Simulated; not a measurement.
Reactions of `BrCI`.

Isolated molecules relaxed with PBE0-D4/def2-TZVP; ΔE leaves out vibrations. CBS: MP2 limit from def2 TZ/QZ plus the TZ coupled-cluster correction, frozen cores. This one scheme is used for every species, atoms too. DFT in def2-TZVPP. No spin–orbit coupling; open shells (•) take unrestricted orbitals. Elements past krypton have def2 core potentials. For Br, I outer-core shells are correlated without core-valence functions, so the limit isn't a true one: a few kJ/mol of doubt a bond, and 10 to 20 or more in all where bonds break to atoms. Scalar relativity is left out up to krypton. One conformer a species, not always the lowest.

```tsv
reaction	HF/CBS(def2) (kJ/mol)	PBE0-D4 (kJ/mol)	MP2/CBS(def2) (kJ/mol)	CCSD(T)/CBS(def2) (kJ/mol)
`BrCI` + `FC(F)F` → `FC(F)(F)CBr` + HI	-35	-30	-17	-26
`BrCI` + `FC[SiH3]` → `FC[SiH2]CI` + HBr	-69	-74	-75	-76
`BrCI` + `O=CO` → `O=COCI` + HBr	13	17	25	18
`BrCI` + `[OH]`• → `Br[CH]I`• + H₂O	-29	-90	-100	-91
`BrCI` + H• → `Br[CH]I`• + H₂	-14	-21	3	-22
```

Largest T1 diagnostic: 0.016, for `O=CO`.

Wall times of runs on species here: PBE0-D4/def2-TZVP vibrational analysis (12 runs), 0.15 s to 3 min each. They ran on 2 to 4 threads of various AMD EPYC, Arm Neoverse and Intel Xeon processors (where recorded). Some shared hosts; development build.
